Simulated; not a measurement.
Results of a calculation; reference values are marked as such.
Correlation energies from several functionals, in hartree. Species: Bk86+ [Ne] 3s1; In3+ [Kr] 4d10. Level of theory: non-relativistic Kohn-Sham, LDA (Slater exchange, Perdew-Wang correlation), spin-polarised, spherical densities, point nucleus (a radial shooting solver on a logarithmic mesh with Libxc functionals). Every spin shell is full or empty, so the densities are truly spherical. Functionals are evaluated on that one density, not self-consistently.

functional     Bk86+     In3+
PW92         -1.5932  -4.5277
PZ           -1.5994  -4.5256
Wigner      -0.57832  -2.4849
LYP         -0.57096  -2.3859
PW91        -0.61390  -2.7240
TPSS        -0.47124  -2.5213
revTPSS     -0.47619  -2.5486
SCAN        -0.47967  -2.4982
Tao-Mo      -0.43345  -2.4346

Of two timed runs behind this, the shorter took 0.14 s of wall time and the longer 0.28 s, on one thread (processor not recorded).
